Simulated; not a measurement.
Reaction (substitution at a C–N bond): `CNC(C)=N` + `[CH3][In]([NH2])[OH]` → `C[O][In]([CH3])[NH2]` + `CC(=N)N`

Program: an electronic-structure code. Geometries: PBE0-D4/def2-TZVP. ΔE: electronic, gas phase. CCSD(T)/CBS adds triple-zeta CCSD(T) − MP2 to the extrapolated MP2 energy (def2 sets, frozen cores). Functionals use def2-TZVPP. B3LYP here is the variant with VWN-RPA as its local correlation; programs differ in this. Elements past krypton have def2 core potentials. For In outer-core shells are correlated without core-valence functions, which leaves a few kJ/mol of doubt a bond. One conformer a species, not always the lowest.

| level | ΔE (kJ/mol) | difference from CCSD(T)/CBS |
| --- | --- | --- |
| PBE-D4 | 39.6 | -3.3 |
| r2SCAN-D4 | 38.9 | -4.0 |
| PBE0-D4 | 41.2 | -1.7 |
| B3LYP-D4 | 37.6 | -5.3 |
| ωB97X-V | 39.7 | -3.2 |
| ωB97M-V | 41.1 | -1.8 |
| B2PLYP | 39.6 | -3.3 |
| PBE | 39.1 | -3.8 |
| r2SCAN | 38.7 | -4.2 |
| PBE0 | 40.9 | -2.0 |
| B3LYP | 36.9 | -6.0 |
| HF/def2-TZVPP | 33.4 | -9.5 |
| MP2/def2-TZVPP | 45.7 | 2.8 |
| SCS-MP2/def2-TZVPP | 41.9 | -1.0 |
| CCSD/def2-TZVPP | 39.8 | -3.1 |
| CCSD(T)/def2-TZVPP | 40.4 | -2.5 |
| HF/def2-QZVPP | 33.9 | -9.0 |
| MP2/def2-QZVPP | 47.3 | 4.4 |
| SCS-MP2/def2-QZVPP | 43.5 | 0.6 |
| HF/CBS(def2) | 34.0 | -8.9 |
| MP2/CBS(def2) | 48.2 | 5.3 |
| CCSD/CBS(def2) | 42.3 | -0.6 |
| CCSD(T)/CBS | 42.9 | 0 |

Largest T1 diagnostic among the species: 0.015.

In def2-TZVPP, CCSD(T) changes the Hartree–Fock value by +6.9 kJ/mol (the triples alone add +0.6 kJ/mol) and MP2 changes it by +12.2 kJ/mol.

CCSD(T)/CBS has its own doubt, a few kJ/mol and more with outer-core shells, so smaller differences from it don't rank the levels.

Wall-clock times of runs on species here (10 to 13 atoms): PBE-D4/def2-TZVPP single point (4 runs), 1.6 to 5.5 s each on 2 to 4 threads, plus one NVIDIA H100 GPU for one of the runs; PBE0-D4/def2-TZVP vibrational analysis (3 runs), 89 s to 2.6 min each on 2 to 4 threads, plus one NVIDIA H100 GPU for one of the runs. They ran on various AMD EPYC and Arm Neoverse processors. The hosts and some GPUs were shared, and the program was a development build.
